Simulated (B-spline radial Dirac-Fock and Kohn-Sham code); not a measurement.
**Radiative decay of the M4 hole in Bh⁺**

System: bohrium as Bh⁺, configuration 1s2 2s2 2p6 3s2 3p6 3d10 4s2 4p6 4d10 4f14 5s2 5p6 5d10 5f14 6s2 6p6 6d4 7s2 (predicted ground configuration).

The computed values come from a radial B-spline solver: independent-particle radiative and Coulomb Auger rates from relativistic LDA hole-state orbitals, with Dirac-Fock energies.

```
 line  multipole  energy (eV)  width (meV)  share (%)
  Mζ2         E1       3485.9         19.8       4.00
M4-N3         E1       4047.9         1.36      0.275
   Mβ         E1       4967.9          408       82.3
M4-O2         E1       5262.2         5.07       1.02
M4-O3         E1       5414.0        0.355     0.0716
M4-P2         E1       5726.9        0.986      0.199
M4-O6         E1       5755.8         60.0       12.1
```

The listed lines hold 99.9 % of the radiative rate. The radiative width is 0.496 eV in the length form and 0.500 eV in the velocity form; the two differ because the transition energies are not eigenvalue differences of the potential that gave the orbitals.
